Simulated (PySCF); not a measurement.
**Gas-phase XPS of (EtZn-mu-F)2, computed**

(EtZn-mu-F)2, C4H10F2Zn2 (singlet state).
Bonds: Zn1–C2, Zn1–F4, Zn1–F8, C2–C3, F4–Zn5, Zn5–C6, Zn5–F8, C6–C7. Hydrogens: H9, H10 on C2; H11, H12, H13 on C3; H14, H15 on C6; H16, H17, H18 on C7.

Theory: delta-SCF UKS SCAN, pcX-2 on the ionised atom (unc-x2c-TZVPall on a metal), pcseg-1 elsewhere, spin-free X2C in PySCF 2.14.0. These are vertical core ionisation energies against the vacuum level, from separate self-consistent calculations with and without the core hole.

Problem. What binding energy does each computed site have?

Solution. 
```json
{"atom(s)": "C2/C6", "environment": "carbon bonded to C, Zn and 2 H", "level": "C 1s", "binding energy (eV)": "289.84", "above the level's lowest (eV)": "0.00", "count": "2"}
{"atom(s)": "C3/C7", "environment": "carbon bonded to C and 3 H", "level": "C 1s", "binding energy (eV)": "290.52", "above the level's lowest (eV)": "+0.68", "count": "2"}
{"atom(s)": "F4/F8", "environment": "fluorine bonded to 2 Zn", "level": "F 1s", "binding energy (eV)": "690.69", "above the level's lowest (eV)": "0.00", "count": "2"}
```

The listed C 1s values span 0.68 eV, from C2/C6 (bonded to C, 2 H and Zn) to C3/C7 (bonded to C and 3 H).

Problem. Which photon energy gives electrons from C 1s of C2/C6 a kinetic energy of 20 eV, and what is their de Broglie wavelength?

Solution. hν = 289.84 + 20 = 309.84 eV, recoil neglected; λ = 12.264 Å/√(E/eV) = 2.74 Å.

The first atom of each set that the bonding makes equivalent was ionised and stands for the set. Not every level is listed. No level of zinc is listed. Geometry: PBE0-D3(BJ)/def2-SVP; no solvent, vibrations or thermal averaging. Metal 2p energies of this one-determinant scheme are less reliable than its 1s energies.

Cost: the PySCF run behind this (18 atoms in its input) needed 29 s of wall time on 2 threads of Intel Xeon 6975P-C, with a peak memory of 1.1 GiB. The host was shared, so the time is rough.
